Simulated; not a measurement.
Results of a calculation; reference values are marked as such.
Correlation energies from several functionals, in hartree. Species: Ir15+ [Kr] 4d10 4f14 5s2; K7+ [Ne] 3s2; Ne6+ [He] 2s2; Bh [Rn] 5f14 6d5 7s2. Level of theory: non-relativistic Kohn-Sham, PBE, spin-polarised, spherical densities, point nucleus (a radial shooting solver on a logarithmic mesh with Libxc functionals). Every spin shell is full or empty, so the densities are truly spherical. Functionals are evaluated on that one density, not self-consistently.

| functional | Ir15+ | K7+ | Ne6+ | Bh |
|---|---|---|---|---|
| PW92 | -7.0005 | -1.1053 | -0.33362 | -11.543 |
| VWN5 | -7.0287 | -1.1105 | -0.33520 | -11.588 |
| Wigner | -3.4152 | -0.64275 | -0.21050 | -5.7123 |
| Chachiyo | -6.9353 | -1.0890 | -0.32780 | -11.424 |
| PBE | -3.9672 | -0.46321 | -0.10379 | -6.9788 |
| P86 | -4.4995 | -0.55089 | -0.13553 | -7.8097 |
| PW91 | -4.2930 | -0.52493 | -0.12266 | -7.4601 |
| AM05 | -6.5952 | -0.99706 | -0.29281 | -10.947 |
| OP (B88) | -3.4740 | -0.52651 | -0.14205 | -5.8187 |
| TPSS | -3.9676 | -0.46807 | -0.10577 | -6.9725 |
| revTPSS | -3.9930 | -0.47837 | -0.11005 | -7.0227 |
| SCAN | -3.9908 | -0.47281 | -0.10698 | -7.0509 |
| r2SCAN | -3.9957 | -0.47751 | -0.10736 | -7.0528 |

Cost: 4 timed runs behind this took 0.13 to 0.52 s of wall time each, on one thread (processor not recorded).
